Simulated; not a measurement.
The numbers below are computed, except where a source is named.
Problem. Isoelectronic series with 76 electrons, all held in the configuration [Xe] 4f14 5d8, which need not be the ground one along the series. Code: a radial shooting solver on a logarithmic mesh with Libxc functionals. Model: scalar-relativistic Kohn-Sham, r2SCAN, spin-polarised, spherical densities, finite nucleus; open shells are filled with parallel spins first (spin-orbit coupling, left out, can overturn this in heavy ions); meta-GGA in the generalised Kohn-Sham scheme; Fermi nuclear charge, rms radius of each element as measured or else 0.836 A^(1/3) + 0.57 fm. Total energies (hartree) and mean radii <r> (bohr):

ion,E (hartree),5d down,5d up,5p down
No26+,-36290.3511,0.6428,0.6427,0.5887
Lr27+,-37214.5729,0.6294,0.6293,0.5776
Rf28+,-38155.7632,0.6167,0.6166,0.5669
Db29+,-39113.7913,0.6045,0.6044,0.5566
Sg30+,-40089.0041,0.5928,0.5927,0.5466
Bh31+,-41081.7668,0.5815,0.5815,0.5370
Hs32+,-42092.7312,0.5707,0.5707,0.5277
Mt33+,-43120.7701,0.5603,0.5603,0.5187
Ds34+,-44167.8621,0.5503,0.5503,0.5099
Rg35+,-45234.9023,0.5407,0.5406,0.5015
Cn36+,-46321.0728,0.5314,0.5314,0.4933
Mc39+,-49703.2223,0.5054,0.5054,0.4702

Estimate the row of Fl38+.

Solution. E (hartree) -48554.4333; 5d down 0.5138; 5d up 0.5137; 5p down 0.4777.

Time and hardware: 13 timed runs behind this took 0.29 to 0.35 s of wall time each (median 0.31 s), on one thread (processor not recorded).
